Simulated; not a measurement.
Trend from Hf2+ to Rn2+: ionisation energy by Delta-SCF between NIST ground configurations, and size. Calculated with a radial shooting solver on a logarithmic mesh with Libxc functionals: scalar-relativistic Kohn-Sham, PBEsol, spin-polarised, spherical densities, finite nucleus; open shells are filled with parallel spins first (spin-orbit coupling, left out, can overturn this in heavy ions); Fermi nuclear charge, rms radius of each element as measured or else 0.836 A^(1/3) + 0.57 fm.

species       configuration  IE (eV)  NIST (eV)       kind  outermost  <r> outermost (bohr)  r at 0.001 e/bohr^3 (bohr)
Hf2+          [Xe] 4f14 5d2   22.333      22.55     theory         5d                  2.10                        3.69
Ta2+          [Xe] 4f14 5d3   24.443         23     theory         5d                  1.97                        3.72
W2+           [Xe] 4f14 5d4   26.464       26.0  semi-emp.         5d                  1.86                        3.70
Re2+          [Xe] 4f14 5d5   28.421         27     theory         5d                  1.77                        3.66
Os2+          [Xe] 4f14 5d6   26.796         25     theory         5d                  1.71                        3.64
Ir2+          [Xe] 4f14 5d7   29.097         28     theory         5d                  1.63                        3.60
Pt2+          [Xe] 4f14 5d8   31.273         29     theory         5d                  1.56                        3.55
Au2+          [Xe] 4f14 5d9   33.359         30     theory         5d                  1.50                        3.50
Hg2+         [Xe] 4f14 5d10   35.380      34.49       exp.         5d                  1.44                        3.44
Tl2+     [Xe] 4f14 5d10 6s1   30.403     29.852       exp.         6s                  2.26                        3.60
Pb2+                   [Hg]   32.188     31.937       exp.         6s                  2.17                        3.67
Bi2+               [Hg] 6p1   23.597     25.571       exp.         6p                  2.60                        3.91
Po2+               [Hg] 6p2   26.173         27  semi-emp.         6p                  2.46                        4.00
At2+               [Hg] 6p3   28.563      26.58  semi-emp.         6p                  2.34                        4.00
Rn2+               [Hg] 6p4   28.550         29  semi-emp.         6p                  2.25                        4.00

Reference values: NIST Atomic Spectra Database (exp. = measured, semi-emp. = semi-empirical, theory = theoretical value adopted there). Open shells are spherical and high-spin; term and fine-structure splittings are not resolved. Spin-orbit splitting is averaged out at the scalar-relativistic level.

Timing: 30 timed runs behind this needed 0.28 to 0.32 s of wall time each (median 0.3 s), on one thread (processor not recorded).
